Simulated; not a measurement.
Results of a calculation; reference values are marked as such.
U2+, configuration [Rn] 5f4.

Level of theory: scalar-relativistic Kohn-Sham, BLYP, spin-polarised, spherical densities, finite nucleus; open shells are filled with parallel spins first (spin-orbit coupling, left out, can overturn this in heavy ions); Fermi nuclear charge, rms radius 5.8571 fm (a radial shooting solver on a logarithmic mesh with Libxc functionals).

Energy parts (Ry):
| part | energy |
|---|---|
| total | -55924.1405 |
| kinetic | 65676.9539 |
| electron-nucleus | -141417.0972 |
| Hartree | 20761.6831 |
| exchange-correlation | -945.6803 |

Orbitals (lengths in bohr, moments of r in powers of bohr):
orbital	occ.	eigenvalue (Ry)	<r^2>	<r^4>
1s up	1	-8521.285	0.0002620	1.961e-07
1s down	1	-8521.285	0.0002620	1.961e-07
2s up	1	-1594.010	0.003913	0.00002685
2s down	1	-1594.010	0.003913	0.00002685
2p up	3	-1325.499	0.003496	0.00002440
2p down	3	-1325.499	0.003496	0.00002440
3s up	1	-402.9293	0.02506	0.0009469
3s down	1	-402.9064	0.02505	0.0009468
3p up	3	-328.3416	0.02685	0.001128
3p down	3	-328.3178	0.02685	0.001128
3d up	5	-263.3598	0.02236	0.0008710
3d down	5	-263.3413	0.02236	0.0008709
4s up	1	-103.1031	0.1157	0.01916
4s down	1	-103.0877	0.1158	0.01916
4p up	3	-78.72190	0.1351	0.02659
4p down	3	-78.70901	0.1351	0.02659
4d up	5	-54.10208	0.1475	0.03348
4d down	5	-54.08813	0.1475	0.03345
4f up	7	-28.00465	0.1473	0.03880
4f down	7	-27.98242	0.1472	0.03871
5s up	1	-23.40799	0.4986	0.3486
5s down	1	-23.33037	0.4970	0.3463
5p up	3	-15.88625	0.6357	0.5780
5p down	3	-15.78154	0.6330	0.5731
5d up	5	-7.96089	0.8943	1.215
5d down	5	-7.82644	0.8899	1.205
5f up	4	-1.02209	2.934	19.97
5f down	0	-0.88382	3.264	26.64
6s up	1	-4.30934	2.455	8.662
6s down	1	-4.15911	2.482	8.893
6p up	3	-2.53621	3.776	21.26
6p down	3	-2.41561	3.875	22.58

The highest occupied level is 5f up at -13.906 eV. The spin density at the nucleus is -13.21 e/bohr^3 (1s 0.03, 2s -0.83, 3s -6.94, 4s 6.81, 5s -31.97, 6s 19.70). The electron density at the nucleus is 6.769e+06 e/bohr^3 (large components only). The density falls to 0.001 e/bohr^3 at r = 3.85 bohr. Summed over all electrons, <r^2> = 58.39 bohr^2, which gives a Langevin (diamagnetic) susceptibility term of -46.2 x 10^-6 cm^3/mol.

Time and hardware: the calculation behind this needed 0.36 s (wall time) on one thread (processor not recorded).
